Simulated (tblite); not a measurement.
Isomers of C9H11F. All values are computed: GFN2-xTB (tblite) harmonic vibrations without scaling, gas phase. The method is semi-empirical: single wavenumbers can be off by several per cent or more. One conformer each.

Electronic energies: GFN2-xTB at the same geometries; isomer energies are rough at this level and their order can be wrong.

| SMILES | electronic energy, lowest = 0 (kcal/mol) |
| --- | --- |
| C#C/C(F)=C/[C@H](C)C(=C)C | 42.9 |
| C[C@@]1(F)C=CC=C1C1CC1 | 3.8 |
| C=CCC1=CC=C[C@@]1(C)F | 11.5 |
| C=CC1=CC(CF)=CCC1 | 3.0 |
| C=CC1=CC(C)=C[C@@H](F)C1 | 0.0 |

How do GFN2-xTB zero-point energies change the relative energies?

```tsv
SMILES	ZPE (kcal/mol)	of it from modes above 1550 cm⁻¹	electronic (kcal/mol)	with ZPE, lowest = 0 (kcal/mol)	lowest mode (cm⁻¹)	rings
C=CC1=CC(C)=C[C@@H](F)C1	107.2	54.8	0.0	0.0	76	1
C=CC1=CC(CF)=CCC1	107.5	54.4	3.0	3.3	47	1
C[C@@]1(F)C=CC=C1C1CC1	107.8	53.3	3.8	4.4	44	2
C=CCC1=CC=C[C@@]1(C)F	106.6	55.3	11.5	10.9	41	1
C#C/C(F)=C/[C@H](C)C(=C)C	105.2	56.5	42.9	40.9	17	0
```

The zero-point energies span 2.6 kcal/mol, from `C#C/C(F)=C/[C@H](C)C(=C)C` to `C[C@@]1(F)C=CC=C1C1CC1`. The order is unchanged.

What do entropy and thermal enthalpy add at 298.15 K and 1 bar (rigid rotor, harmonic oscillator, one conformer each)?

```json
{"SMILES": "C=CC1=CC(C)=C[C@@H](F)C1", "point group": "C1", "symmetry number": "1", "S (cal/(mol K))": "98.5", "H − H(0) (kcal/mol)": "6.98", "ZPE + H − H(0) − TS (kcal/mol)": "84.9"}
{"SMILES": "C=CC1=CC(CF)=CCC1", "point group": "C1", "symmetry number": "1", "S (cal/(mol K))": "98.6", "H − H(0) (kcal/mol)": "6.88", "ZPE + H − H(0) − TS (kcal/mol)": "85.0"}
{"SMILES": "C[C@@]1(F)C=CC=C1C1CC1", "point group": "C1", "symmetry number": "1", "S (cal/(mol K))": "96.4", "H − H(0) (kcal/mol)": "6.69", "ZPE + H − H(0) − TS (kcal/mol)": "85.8"}
{"SMILES": "C=CCC1=CC=C[C@@]1(C)F", "point group": "C1", "symmetry number": "1", "S (cal/(mol K))": "100.4", "H − H(0) (kcal/mol)": "7.13", "ZPE + H − H(0) − TS (kcal/mol)": "83.8"}
```

Not tabulated: `C#C/C(F)=C/[C@H](C)C(=C)C` (lowest mode only 17 cm⁻¹).

Run times: 5 timed runs behind this (GFN2-xTB harmonic vibrations; inputs of 21 atoms) took 0.68 to 1.4 s of wall time each (median 0.72 s), on one thread of Arm Neoverse N1 or Arm Neoverse V2. The hosts were shared, so the times are rough.
